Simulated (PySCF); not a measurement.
Si(H)(NHSiH3)(Cl)2 (Cl2H5NSi2), SMILES Cl[SiH](Cl)N[SiH3]. Atoms are numbered in the order given.

```xyz
10

Si     0.5963     0.1308     0.6566
Cl     1.2778    -0.9716    -0.9635
Cl     0.8498     2.1504     0.2302
N     -1.0573    -0.3118     0.8562
Si    -2.1195    -1.1115    -0.3143
H      1.4289    -0.1538     1.8612
H     -1.5194     0.0303     1.7052
H     -3.4979    -1.0369     0.2802
H     -1.7456    -2.5517    -0.5191
H     -2.1091    -0.4161    -1.6458
```
Charge 0, spin multiplicity 1.

Geometry: PBE-D3(BJ)/def2-SVP. Other conformers were not sampled.

The numbers are results of B3LYP/def2-TZVP (PySCF), not measurements.

ESP charges are fitted to the potential on shells at 1.4 to 2.0 van der Waals radii. Atomic charges (e):

```
atom  meta-Löwdin  ESP fit  Löwdin  Mulliken    IAO
----  -----------  -------  ------  --------  -----
Si1          0.95     0.18   -0.41      0.60   1.09
Cl2         -0.29    -0.07    0.24     -0.23  -0.31
Cl3         -0.31    -0.11    0.20     -0.24  -0.33
N4          -0.80    -0.47   -0.24     -0.50  -0.95
Si5          0.63     0.25    0.19      0.32   0.77
H6          -0.10     0.02   -0.04     -0.03  -0.14
H7           0.25     0.34    0.19      0.22   0.28
H8          -0.11    -0.06   -0.05     -0.06  -0.14
H9          -0.11    -0.04   -0.05     -0.05  -0.14
H10         -0.11    -0.03   -0.04     -0.04  -0.14
```

Computed Mayer and Wiberg (Löwdin basis) orders of the bonds:
```
bond     Mayer  Wiberg
-------  -----  ------
Si1–Cl2   1.13    1.77
Si1–Cl3   1.15    1.81
Si1–N4    1.18    1.48
N4–Si5    1.02    1.36
Si1–H6    0.93    0.92
N4–H7     0.89    0.88
Si5–H8    0.95    0.96
Si5–H9    0.94    0.97
Si5–H10   0.95    0.96
```
